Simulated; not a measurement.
Results of a calculation; reference values are marked as such.
The actinium ion Ac+, 88 electrons, occupied as [Rn] 7s2 (the NIST ground configuration). Code: a radial shooting solver on a logarithmic mesh with Libxc functionals. Model: Dirac Kohn-Sham, PBEsol, spin-unpolarised, spherical densities, finite nucleus; Fermi nuclear charge, rms radius 5.6697 fm.

Unscreened Slater integrals over Kohn-Sham orbitals (cm^-1). Large and small components are both included.

integral,value
"F0(7s1/2,7s1/2)",50298
"F0(7s1/2,6p3/2)",60658
"G1(7s1/2,6p3/2)",7358.2
"F0(7s1/2,6p1/2)",61640
"G1(7s1/2,6p1/2)",4698.1
"F0(7s1/2,6s1/2)",62477
"G0(7s1/2,6s1/2)",2787.4
"F0(6p3/2,6p3/2)",97516
"F2(6p3/2,6p3/2)",53307
"F0(6p3/2,6p1/2)",102970
"G2(6p3/2,6p1/2)",53679
"F0(6p3/2,6s1/2)",107580
"G1(6p3/2,6s1/2)",64218
"F0(6p1/2,6p1/2)",109900
"F0(6p1/2,6s1/2)",115930
"G1(6p1/2,6s1/2)",79261
"F0(6s1/2,6s1/2)",123390

Timing: the run behind this took 0.23 s on one thread (processor not recorded).
